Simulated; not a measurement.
Results of a calculation; reference values are marked as such.
The magnesium ion Mg5+, 7 electrons, occupied as 1s1.75 2s2 2p3 3s0.25 (fractional occupations, a model configuration).

Code: a radial shooting solver on a logarithmic mesh with Libxc functionals. Model: scalar-relativistic Kohn-Sham, LDA (Slater exchange, Perdew-Wang correlation), spin-polarised, spherical densities, finite nucleus; open shells are filled with parallel spins first; Fermi nuclear charge, rms radius 3.057 fm.

Energy parts (eV):
| part | energy |
|---|---|
| total | -4736.899 |
| kinetic | 4741.609 |
| electron-nucleus | -10551.884 |
| Hartree | 1387.070 |
| exchange-correlation | -313.695 |

Orbitals (lengths in bohr, moments of r in powers of bohr; r(90%) holds 90 % of the orbital's charge):
1s up: occ. 1; eigenvalue (eV) -1437.709; r(90%) 0.232; <r^4> 0.001334; <r> 0.1300
1s down: occ. 0.75; eigenvalue (eV) -1422.161; r(90%) 0.232; <r^4> 0.001328; <r> 0.1299
2s up: occ. 1; eigenvalue (eV) -205.3212; r(90%) 0.954; <r^4> 0.3486; <r> 0.6148
2s down: occ. 1; eigenvalue (eV) -194.0314; r(90%) 0.978; <r^4> 0.3836; <r> 0.6281
2p up: occ. 3; eigenvalue (eV) -176.9743; r(90%) 0.912; <r^4> 0.2926; <r> 0.5547
2p down: occ. 0; eigenvalue (eV) -164.1545; r(90%) 0.946; <r^4> 0.3392; <r> 0.5730
3s up: occ. 0.25; eigenvalue (eV) -66.0040; r(90%) 2.45; <r^4> 15.14; <r> 1.677
3s down: occ. 0; eigenvalue (eV) -62.9913; r(90%) 2.51; <r^4> 16.90; <r> 1.722
3p up: occ. 0; eigenvalue (eV) -58.3952; r(90%) 2.54; <r^4> 17.33; <r> 1.710
3p down: occ. 0; eigenvalue (eV) -55.3396; r(90%) 2.63; <r^4> 20.00; <r> 1.770
3d up: occ. 0; eigenvalue (eV) -48.2806; r(90%) 2.55; <r^4> 17.08; <r> 1.656
3d down: occ. 0; eigenvalue (eV) -45.6100; r(90%) 2.66; <r^4> 20.46; <r> 1.735
4s up: occ. 0; eigenvalue (eV) -31.6058; r(90%) 4.67; <r^4> 208.9; <r> 3.302
4s down: occ. 0; eigenvalue (eV) -30.6798; r(90%) 4.79; <r^4> 231.9; <r> 3.391
4f up: occ. 0; eigenvalue (eV) -23.6358; r(90%) 4.62; <r^4> 189.8; <r> 3.175
4f down: occ. 0; eigenvalue (eV) -23.0095; r(90%) 4.77; <r^4> 215.7; <r> 3.286

The highest occupied level is 3s up at -66.004 eV. The configuration is held as typed, so some empty levels lie below it. The electron density at the nucleus is 1047 e/bohr^3 (large components only). Spin moment in Bohr magnetons: 3.5.

Run on one thread of a shared host, so times are rough (Arm Neoverse N1): 0.13 s of CPU time, 0.13 s wall, 13 iterations on 2189 mesh points.
